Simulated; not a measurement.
# Relaxing a trial structure of CH5AlSiSn

The starting geometry of this gas-phase triplet was optimised with GFN2-xTB as a singlet.

```xyz
9

C     0.5834    1.0185    0.4190
Al    1.1438   -0.8924    0.2497
Si    2.2626   -2.3955    2.0292
Sn    3.6651   -1.8205    0.2227
H    -0.4217    1.1728    0.0031
H     0.5462    1.3948    1.4505
H     1.2443    1.7118   -0.1207
H    -0.0209   -1.7096   -0.4386
H     1.4612   -2.7920    3.2090
```

Q: Where would you expect an optimisation with PBE0-D3(BJ)/def2-SVP to take it?

A: A bond breaks, giving a structure given below by its coordinates. Contacts that open: Al2–Sn4 (2.69 → 4.48 Å).

The energy falls by 0.67 eV over 49 steps:

```tsv
step	E − E(last) (eV)
1	0.668
6	0.073
12	0.038
17	0.037
22	0.036
28	0.030
33	0.015
38	0.003
44	0.000
49	0.000
```

Final geometry (Å):

```xyz
9

C     0.6424    1.0310    0.2621
Al    0.3554   -0.8842    0.5418
Si    2.1557   -2.2040    1.5269
Sn    4.4539   -1.3049    2.2964
H    -0.1231    1.6226    0.7937
H     1.6328    1.3725    0.6007
H     0.5416    1.2872   -0.8071
H    -1.0309   -1.5616    0.1327
H     1.8363   -3.6706    1.6769
```

The end wasn't checked by frequencies. Open shells are spin-unrestricted. The triplet needn't be the ground state. Atoms past krypton carry core potentials, without spin–orbit terms. Run with an electronic-structure code, 4.9 min on 2 threads of Arm Neoverse V1 (shared host).
